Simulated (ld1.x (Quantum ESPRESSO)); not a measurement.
**Pseudopotential generation for Bk (Z = 97): TM, PBE, scalar-relativistic.**

Input for ld1.x (Quantum ESPRESSO) 7.5:

```
&input
   title='Bk', zed=97., rel=1, dft='PBE', iswitch=3,
   config='[Rn] 5f9 6d0 7s0 7p0',
   nld=4, rlderiv=2.85, eminld=-7.0, emaxld=5.0, deld=0.02
 /
 &inputp
   pseudotype=2, tm=.true., lloc=-1, rcloc=1.20,
   nlcc=.true.,
   file_pseudopw='Bk.UPF', file_wfcaegen='ae.wfc', file_wfcncgen='nc.wfc', file_beta='beta', file_chi='chi'
 /
4
6S  1  0   2.00   0.00  1.35  1.35  0.0
6P  2  1   6.00   0.00  2.20  2.20  0.0
6D  3  2   0.00   0.00  2.60  2.60  0.0
5F  4  3   9.00   0.00  1.00  1.00  0.0
 &test
   configts(1)='5f9 6s2 6p6 6d0 7s0 7p0'
 /
```

Command:

```bash
ld1.x < Bk.in > Bk.out
```

The program printed (shortened: banner, matrices, multipoles, cross overlaps and the repeated all-electron block are left out):

```
Program LD1 v.7.5
     --------------------------- All-electron run ----------------------------

     Bk
     scalar relativistic calculation

     atomic number is 97.00
     dft =PBE   lsd =0 sic =0 latt =0  beta=0.20 tr2=1.0E-14
     Exchange-correlation= PBE
                           (   1   4   3   4   0   0   0)
     mesh =1295 r(mesh) =  99.51307 a.u. xmin = -7.00 dx = 0.01250
     1 Ry =  13.60569312 eV, c = 137.03599908

     n l     nl                  e(Ry)          e(Ha)          e(eV)
     1 0     1S 1( 2.00)     -9730.2026     -4865.1013   -132386.1506
     2 0     2S 1( 2.00)     -1857.8492      -928.9246    -25277.3256
     2 1     2P 1( 6.00)     -1510.6130      -755.3065    -20552.9364
     3 0     3S 1( 2.00)      -477.6562      -238.8281     -6498.8443
     3 1     3P 1( 6.00)      -382.5692      -191.2846     -5205.1185
     4 0     4S 1( 2.00)      -126.1293       -63.0647     -1716.0772
     4 1     4P 1( 6.00)       -95.1740       -47.5870     -1294.9077
     3 2     3D 1(10.00)      -307.3358      -153.6679     -4181.5159
     5 0     5S 1( 2.00)       -29.3756       -14.6878      -399.6750
     5 1     5P 1( 6.00)       -19.5750        -9.7875      -266.3316
     4 2     4D 1(10.00)       -66.5427       -33.2714      -905.3596
     6 0     6S 1( 2.00)        -5.0430        -2.5215       -68.6133
     5 2     5D 1(10.00)        -9.9513        -4.9756      -135.3942
     4 3     4F 1(14.00)       -37.0399       -18.5200      -503.9541
     6 1     6P 1( 6.00)        -2.7800        -1.3900       -37.8233
     5 3     5F 1( 9.00)        -1.2943        -0.6471       -17.6093
     6 2     6D 1( 0.00)        -0.9661        -0.4830       -13.1443
     7 0     7S 1( 0.00)        -1.1163        -0.5581       -15.1877
     7 1     7P 1( 0.00)        -0.7262        -0.3631        -9.8804

     final scf error:  2.7E-15 reached in  37 iterations

     Etot =  -64153.522672 Ry,  -32076.761336 Ha, -872853.142239 eV

     Ekin =   77493.584190 Ry,   38746.792095 Ha, 1054353.925490 eV
     Encl = -164197.141794 Ry,  -82098.570897 Ha,-2234015.922925 eV
     Eh   =   23589.845351 Ry,   11794.922675 Ha,  320956.196663 eV
     Exc  =   -1039.810419 Ry,    -519.905210 Ha,  -14147.341467 eV

     normalization and overlap integrals

     s(1S/1S) =  1.000000  <r> =   0.0126  <r2> =    0.0002  r(max) =   0.0074
     s(2S/2S) =  1.000000  <r> =   0.0528  <r2> =    0.0033  r(max) =   0.0445
     s(2P/2P) =  1.000000  <r> =   0.0500  <r2> =    0.0031  r(max) =   0.0388
     s(3S/3S) =  1.000000  <r> =   0.1363  <r2> =    0.0213  r(max) =   0.1256
     s(3P/3P) =  1.000000  <r> =   0.1419  <r2> =    0.0234  r(max) =   0.1304
     s(4S/4S) =  1.000000  <r> =   0.2935  <r2> =    0.0972  r(max) =   0.2795
     s(4P/4P) =  1.000000  <r> =   0.3188  <r2> =    0.1153  r(max) =   0.3013
     s(3D/3D) =  1.000000  <r> =   0.1295  <r2> =    0.0196  r(max) =   0.1068
     s(5S/5S) =  1.000000  <r> =   0.6007  <r2> =    0.4032  r(max) =   0.5771
     s(5P/5P) =  1.000000  <r> =   0.6798  <r2> =    0.5185  r(max) =   0.6378
     s(4D/4D) =  1.000000  <r> =   0.3298  <r2> =    0.1250  r(max) =   0.3051
     s(6S/6S) =  1.000000  <r> =   1.3276  <r2> =    1.9703  r(max) =   1.2066
     s(5D/5D) =  1.000000  <r> =   0.7895  <r2> =    0.7078  r(max) =   0.7138
     s(4F/4F) =  1.000000  <r> =   0.3214  <r2> =    0.1203  r(max) =   0.2626
     s(6P/6P) =  1.000000  <r> =   1.6720  <r2> =    3.1488  r(max) =   1.4737
     s(5F/5F) =  1.000000  <r> =   1.2233  <r2> =    1.8581  r(max) =   0.8939
     s(6D/6D) =  1.000000  <r> =   2.7058  <r2> =    8.4531  r(max) =   2.1712
     s(7S/7S) =  1.000000  <r> =   3.3425  <r2> =   12.4369  r(max) =   3.0050
     s(7P/7P) =  1.000000  <r> =   4.3455  <r2> =   21.0454  r(max) =   3.9562

     ------------------------ End of All-electron run ------------------------

     --------------------- Generating NC pseudopotential ---------------------

      Generating local potential from pseudized AE potential:
      Matching radius rcloc =   1.2000

      Local pseudo, rcloc= 1.192 Estimated cut-off energy=    17.41 Ry

      Computing core charge for nlcc:

       r > 0.91 : true rho core
       r < 0.91 : rho core = a sin(br)/r    a=  42.56  b=   2.89

      Integrated core pseudo-charge :  18.17

      Wfc   6S  rcut= 1.350  Using Troullier-Martins method

      Wfc   6P  rcut= 2.226  Using Troullier-Martins method

      Wfc   6D  rcut= 2.586  Using Troullier-Martins method

      Wfc   5F  rcut= 1.000  Using Troullier-Martins method

     ------------------- End of pseudopotential generation -------------------

     Computing logarithmic derivative in   2.84072

       Warning: n=2, l=0 expected 1 nodes, found 2
       Setting wfc to zero for this iteration
       (This warning will only be printed once per wavefunction)

       Warning: n=3, l=1 expected 1 nodes, found 2
       Setting wfc to zero for this iteration
       (This warning will only be printed once per wavefunction)

     Computing logarithmic derivative in   2.84072
     Computing the partial wave expansion
     R is outside the sphere for l=    0 j= 0.00
     R is outside the sphere for l=    1 j= 0.00
     R is outside the sphere for l=    2 j= 0.00
     R is outside the sphere for l=    3 j= 0.00

     ---------------------- Testing the pseudopotential ----------------------

     Bk
     scalar relativistic calculation

     atomic number is 97.00   valence charge is 19.00
     dft =PBE   lsd =0 sic =0 latt =0  beta=0.20 tr2=1.0E-14
     mesh =1295 r(mesh) =  99.51307 xmin = -7.00 dx = 0.01250

     n l     nl             e AE (Ry)        e PS (Ry)    De AE-PS (Ry)
     4 3     5F   1( 9.00)       -1.29426       -1.29398       -0.00028
     1 0     6S   1( 2.00)       -5.04298       -5.04304        0.00005
     2 1     6P   1( 6.00)       -2.77996       -2.77996        0.00000
     3 2     6D   1( 0.00)       -0.96609       -0.96609       -0.00000
     2 0     7S   1( 0.00)       -1.11628       -1.11628        0.00000
     3 1     7P   1( 0.00)       -0.72619       -0.72619        0.00000

     eps = 1.5E-16  iter = 10

     Etot =  -64153.522672 Ry,  -32076.761336 Ha, -872853.142239 eV
     Etotps =  -266.077147 Ry,    -133.038573 Ha,   -3620.164003 eV

     Ekin =     157.934390 Ry,      78.967195 Ha,    2148.806848 eV
     Encl =    -543.263572 Ry,    -271.631786 Ha,   -7391.477449 eV
     Ehrt =     186.912087 Ry,      93.456044 Ha,    2543.068499 eV
     Ecxc =     -75.799598 Ry,     -37.899799 Ha,   -1031.306066 eV
     (Ecc =     -44.983152 Ry,     -22.491576 Ha,    -612.026959 eV)
     Epseu=       8.139546 Ry,       4.069773 Ha,     110.744165 eV

     ---------------------- End of pseudopotential test ----------------------
```

Note: ghost states, extra bound levels that the all-electron valence spectrum of the same l lacks: s at -312.0 eV, p at -100.2 eV, d at -0.97 eV. A true bound ghost makes a file unfit for plane-wave use.

Generation and configuration tests took about 10 s on one core of a shared server CPU.

Transferability test of the new file with ld1.x, input:

```
&input
   title='Bk', zed=97., rel=1, dft='PBE', iswitch=2,
   config='[Rn] 5f9 6d0 7s0 7p0'
 /
 &test
   file_pseudo='Bk.UPF', nconf=8,
   configts(1)='5f9 6s2 6p6 6d0 7s0 7p0',
   configts(2)='5f9 6s2 6p6 6d0 7s2 7p0',
   configts(3)='5f9 6s2 6p6 6d0 7s1 7p0',
   configts(4)='5f8 6s2 6p6 6d0 7s0 7p0',
   configts(5)='5f8 6s2 6p6 6d1 7s2 7p0',
   configts(6)='5f9 6s2 6p6 6d0 7s0 7p1',
   configts(7)='5f9 6s2 6p6 6d0 7s1.5 7p0',
   configts(8)='5f9 6s2 6p6 6d0.5 7s1.5 7p0'
 /
```

```bash
ld1.x < Bk.test.in > Bk.test.out
```

Pseudopotential blocks of its output, shortened (energy terms left out; the distinct warnings before each block abridged to one line each):

```
     Warning: n=2, l=0 expected 1 nodes, found 2
     Warning: n=3, l=1 expected 1 nodes, found 2
     ---------------------- Testing the pseudopotential ----------------------

     n l     nl             e AE (Ry)        e PS (Ry)    De AE-PS (Ry)
     4 3     5F   1( 9.00)       -1.29426       -1.29398       -0.00028
     1 0     6S   1( 2.00)       -5.04298       -5.04304        0.00005
     2 1     6P   1( 6.00)       -2.77996       -2.77996        0.00000
     3 2     6D   1( 0.00)       -0.96609       -0.96609       -0.00000
     2 0     7S   1( 0.00)       -1.11628       -1.11628        0.00000
     3 1     7P   1( 0.00)       -0.72619       -0.72619        0.00000

     eps = 3.2E-16  iter =  9

     Etot =  -64153.522672 Ry,  -32076.761336 Ha, -872853.142238 eV
     Etotps =  -266.077147 Ry,    -133.038573 Ha,   -3620.164006 eV

     ---------------------- End of pseudopotential test ----------------------

          BEWARE! Errors in PS-KS equations
     Warning: n=2, l=1 expected 0 nodes, found 2
     Warning: n=3, l=2 expected 0 nodes, found 1
     Warning: n=4, l=3 expected 0 nodes, found 1
     ---------------------- Testing the pseudopotential ----------------------

     n l     nl             e AE (Ry)        e PS (Ry)    De AE-PS (Ry)
     4 3     5F   1( 9.00)       -0.26286       -1.29398        1.03112  !
     1 0     6S   1( 2.00)       -4.00242       -5.04304        1.04062  !
     2 1     6P   1( 6.00)       -1.74446       -2.77996        1.03550  !
     3 2     6D   1( 0.00)       -0.06589       -0.06589        0.00000
     2 0     7S   1( 2.00)       -0.28940       -0.28940        0.00000
     3 1     7P   1( 0.00)       -0.06556       -0.06556        0.00000

     eps = 1.1E-15  iter = 27

     Etot =  -64154.897340 Ry,  -32077.448670 Ha, -872871.845541 eV
     Etotps =  -266.655955 Ry,    -133.327977 Ha,   -3628.039088 eV
     dEtot_ae =      -1.374667 Ry
     dEtot_ps =      -0.578808 Ry,   Delta E=      -0.795860 Ry

     ---------------------- End of pseudopotential test ----------------------

          BEWARE! Errors in PS-KS equations
     ---------------------- Testing the pseudopotential ----------------------

     n l     nl             e AE (Ry)        e PS (Ry)    De AE-PS (Ry)
     4 3     5F   1( 9.00)       -0.74165       -1.29398        0.55233  !
     1 0     6S   1( 2.00)       -4.48505       -5.04304        0.55799  !
     2 1     6P   1( 6.00)       -2.22645       -2.77996        0.55352  !
     3 2     6D   1( 0.00)       -0.48099       -0.62529        0.14430  !
     2 0     7S   1( 1.00)       -0.67954       -0.67954        0.00000
     3 1     7P   1( 0.00)       -0.37547       -0.37547        0.00000

     eps = 4.8E-15  iter = 23

     Etot =  -64154.417827 Ry,  -32077.208914 Ha, -872865.321440 eV
     Etotps =  -266.756684 Ry,    -133.378342 Ha,   -3629.409582 eV
     dEtot_ae =      -0.895155 Ry
     dEtot_ps =      -0.679537 Ry,   Delta E=      -0.215618 Ry

     ---------------------- End of pseudopotential test ----------------------

          ---------------------- Testing the pseudopotential ----------------------

     n l     nl             e AE (Ry)        e PS (Ry)    De AE-PS (Ry)
     4 3     5F   1( 8.00)       -2.33735       -2.34461        0.00726  !
     1 0     6S   1( 2.00)       -6.05964       -6.05833       -0.00131
     2 1     6P   1( 6.00)       -3.71564       -3.71598        0.00034
     3 2     6D   1( 0.00)       -1.70854       -1.71058        0.00204
     2 0     7S   1( 0.00)       -1.73508       -1.73508        0.00000
     3 1     7P   1( 0.00)       -1.23174       -1.23174        0.00000

     eps = 1.3E-15  iter = 13

     Etot =  -64151.714468 Ry,  -32075.857234 Ha, -872828.540367 eV
     Etotps =  -264.269344 Ry,    -132.134672 Ha,   -3595.567601 eV
     dEtot_ae =       1.808204 Ry
     dEtot_ps =       1.807802 Ry,   Delta E=       0.000402 Ry

     ---------------------- End of pseudopotential test ----------------------

          BEWARE! Errors in PS-KS equations
     Warning: n=1, l=0 expected 0 nodes, found 2
     ---------------------- Testing the pseudopotential ----------------------

     n l     nl             e AE (Ry)        e PS (Ry)    De AE-PS (Ry)
     4 3     5F   1( 8.00)       -0.55669       -0.28979       -0.26690  !
     1 0     6S   1( 2.00)       -4.26894       -3.48538       -0.78356  !
     2 1     6P   1( 6.00)       -1.95055       -0.90063       -1.04993  !
     3 2     6D   1( 1.00)       -0.14029       -0.10212       -0.03817  !
     2 0     7S   1( 2.00)       -0.33862       -0.33862        0.00000
     3 1     7P   1( 0.00)       -0.08141       -0.08141        0.00000

     eps = 6.8E-15  iter = 29

     Etot =  -64154.587481 Ry,  -32077.293740 Ha, -872867.629697 eV
     Etotps =   -60.455369 Ry,     -30.227684 Ha,    -822.537194 eV
     dEtot_ae =      -1.064809 Ry
     dEtot_ps =     205.621778 Ry,   Delta E=    -206.686587 Ry

     ---------------------- End of pseudopotential test ----------------------

          BEWARE! Errors in PS-KS equations
     ---------------------- Testing the pseudopotential ----------------------

     n l     nl             e AE (Ry)        e PS (Ry)    De AE-PS (Ry)
     4 3     5F   1( 9.00)       -0.86054       -1.29398        0.43344  !
     1 0     6S   1( 2.00)       -4.60733       -5.04304        0.43571  !
     2 1     6P   1( 6.00)       -2.34627       -2.77996        0.43369  !
     3 2     6D   1( 0.00)       -0.56987       -0.74082        0.17096  !
     2 0     7S   1( 0.00)       -0.75222       -0.75222        0.00000
     3 1     7P   1( 1.00)       -0.43897       -0.43897        0.00000

     eps = 6.5E-15  iter = 17

     Etot =  -64154.109074 Ry,  -32077.054537 Ha, -872861.120636 eV
     Etotps =  -266.516111 Ry,    -133.258055 Ha,   -3626.136413 eV
     dEtot_ae =      -0.586401 Ry
     dEtot_ps =      -0.438964 Ry,   Delta E=      -0.147438 Ry

     ---------------------- End of pseudopotential test ----------------------

          BEWARE! Errors in PS-KS equations
     ---------------------- Testing the pseudopotential ----------------------

     n l     nl             e AE (Ry)        e PS (Ry)    De AE-PS (Ry)
     4 3     5F   1( 9.00)       -0.49172       -1.29398        0.80227  !
     1 0     6S   1( 2.00)       -4.23296       -5.04304        0.81007  !
     2 1     6P   1( 6.00)       -1.97505       -2.77996        0.80492  !
     3 2     6D   1( 0.00)       -0.26280       -0.34165        0.07884  !
     2 0     7S   1( 1.50)       -0.47769       -0.47769        0.00000
     3 1     7P   1( 0.00)       -0.21254       -0.21254        0.00000

     eps = 4.8E-16  iter = 25

     Etot =  -64154.706354 Ry,  -32077.353177 Ha, -872869.247047 eV
     Etotps =  -266.793680 Ry,    -133.396840 Ha,   -3629.912932 eV
     dEtot_ae =      -1.183682 Ry
     dEtot_ps =      -0.716533 Ry,   Delta E=      -0.467149 Ry

     ---------------------- End of pseudopotential test ----------------------

          BEWARE! Errors in PS-KS equations
     ---------------------- Testing the pseudopotential ----------------------

     n l     nl             e AE (Ry)        e PS (Ry)    De AE-PS (Ry)
     4 3     5F   1( 9.00)       -0.25239       -0.00250       -0.24989  !
     1 0     6S   1( 2.00)       -3.99038       -0.93700       -3.05338  !
     2 1     6P   1( 6.00)       -1.73414       -0.76960       -0.96454  !
     3 2     6D   1( 0.50)       -0.06385       -0.10986        0.04601  !
     2 0     7S   1( 1.50)       -0.28790       -0.37427        0.08637  !
     3 1     7P   1( 0.00)       -0.06903       -0.06903        0.00000

     eps = 5.8E-17  iter = 31

     Etot =  -64154.785559 Ry,  -32077.392780 Ha, -872870.324692 eV
     Etotps =   -52.113624 Ry,     -26.056812 Ha,    -709.041973 eV
     dEtot_ae =      -1.262887 Ry
     dEtot_ps =     213.963523 Ry,   Delta E=    -215.226410 Ry

     ---------------------- End of pseudopotential test ----------------------
```
